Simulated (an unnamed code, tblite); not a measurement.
Cost and result up the ladder for Ru(C5H4Me)(CO)2(COMe) (C10H10O3Ru) (24 atoms). Charge 0, multiplicity 1. Geometry: PBE-D4/def2-SVP.

```tsv
atom	x (Å)	y (Å)	z (Å)
Ru1	0.111	-0.487	0.113
C2	0.619	1.101	-1.529
C3	1.904	1.863	-1.652
C4	0.286	-0.133	-2.164
C5	-1.084	-0.471	-1.841
C6	-1.604	0.571	-1.015
C7	-0.556	1.517	-0.782
H8	2.153	2.397	-0.714
H9	1.828	2.625	-2.457
H10	2.750	1.194	-1.901
H11	0.956	-0.718	-2.807
H12	-1.635	-1.353	-2.188
H13	-2.610	0.600	-0.582
H14	-0.639	2.439	-0.195
C15	1.286	0.131	1.404
O16	2.069	0.577	2.149
C17	0.784	-2.218	0.253
O18	1.229	-3.294	0.316
C19	-1.335	-1.115	1.491
C20	-1.093	-0.943	2.981
O21	-2.367	-1.602	1.073
H22	-1.950	-1.341	3.560
H23	-0.159	-1.467	3.272
H24	-0.941	0.130	3.216
```

The unnamed code on 2 threads of AMD EPYC 7R13 on a shared host and a share (18 GiB) of an NVIDIA H100 80GB HBM3; xTB runs through tblite. Times are rough, summed over both states, and most runs start from the orbitals of an earlier one. B2PLYP/def2-TZVP serves as the yardstick here, not as an exact answer. The other state is a doublet.

In the def2 sets Ru takes a core potential; there is no spin–orbit coupling. The xTB rows come from tblite. B3LYP takes the VWN-RPA correlation. Correlated methods freeze 13 core orbitals; core or outer-core shells of Ru are correlated, in sets that lack core-valence functions. Single mean-field runs in def2-TZVP are fitted with def2-universal-jkfit.

Correlated methods converge slowly with the basis.

Raw xTB energies of ions are shifted by several eV.

| level | functions | wall time |
| --- | --- | --- |
| GFN2-xTB | 71 | – |
| GFN1-xTB | 81 | – |
| HF/def2-TZVP (with forces) | 503 | 7.5 s |
| B3LYP-D4/def2-TZVP | 503 | 9.3 s |
| PBE-D4/def2-TZVP (with forces) | 503 | 10 s |
| B2PLYP/def2-TZVP | 503 | 10 s |
| r2SCAN-D4/def2-TZVP | 503 | 11 s |
| PBE0-D4/def2-TZVP | 503 | 12 s |

**Question.** Estimate what each level gives for the vertical IE (eV).

**Answer.** 
| level | vertical IE (eV) | difference from B2PLYP/def2-TZVP (eV) | remarks |
| --- | --- | --- | --- |
| GFN2-xTB | 12.50 | 4.92 | – |
| GFN1-xTB | 13.60 | 6.01 | – |
| HF/def2-TZVP (with forces) | 6.48 | -1.10 | – |
| B3LYP-D4/def2-TZVP | 7.59 | 0.01 | – |
| PBE-D4/def2-TZVP (with forces) | 7.39 | -0.19 | – |
| B2PLYP/def2-TZVP | 7.59 | 0.00 | test for broken spin undecided (singlet) |
| r2SCAN-D4/def2-TZVP | 7.43 | -0.15 | – |
| PBE0-D4/def2-TZVP | 7.56 | -0.03 | – |
